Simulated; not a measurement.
Reactions of C₂H₇GeNSi (`N=C=C[SiH2][GeH3]`).

Program: an electronic-structure code. Geometries: PBE0-D4/def2-TZVP. ΔE: electronic, gas phase. CCSD(T)/CBS adds triple-zeta CCSD(T) − MP2 to the extrapolated MP2 energy (def2 sets, frozen cores). This one scheme is used for every species. Functionals use def2-TZVPP. For Ge outer-core shells are correlated without core-valence functions, which leaves a few kJ/mol of doubt a bond. Scalar relativity is left out up to krypton. Each species was taken in one conformer, which may not be the lowest.

```tsv
reaction	CCSD(T)/CBS(def2) (kJ/mol)
`N=C=C[SiH2][GeH3]` + `C=N` → `C=N[SiH2][GeH3]` + `C=C=N`	?
`N=C=C[SiH2][GeH3]` + H–F → `N=C=CF` + `[SiH3][GeH3]`	155
`N=C=C[SiH2][GeH3]` + NH₃ → `N[SiH2][GeH3]` + `C=C=N`	-15
`N=C=C[SiH2][GeH3]` + `NCF` → `NC[SiH2][GeH3]` + `N=C=CF`	123
`N=C=C[SiH2][GeH3]` + `N=C=S` → `S=C=[N][GeH3]` + `N=C=C[SiH3]`	-33
```

**Question.** Fill in the missing values. (Estimate.)

**Answer.** The program gave: `N=C=C[SiH2][GeH3]` + `C=N` → `C=N[SiH2][GeH3]` + `C=C=N`: -8.9 kJ/mol.

Largest T1 diagnostic: 0.019, for `N=C=S`.

Wall times of runs on species here: PBE0-D4/def2-TZVP vibrational analysis (11 runs), 1.2 s to 2.5 min each. They ran on 2 to 4 threads of various AMD EPYC, Arm Neoverse and Intel Xeon processors (where recorded). Some shared hosts; development build.
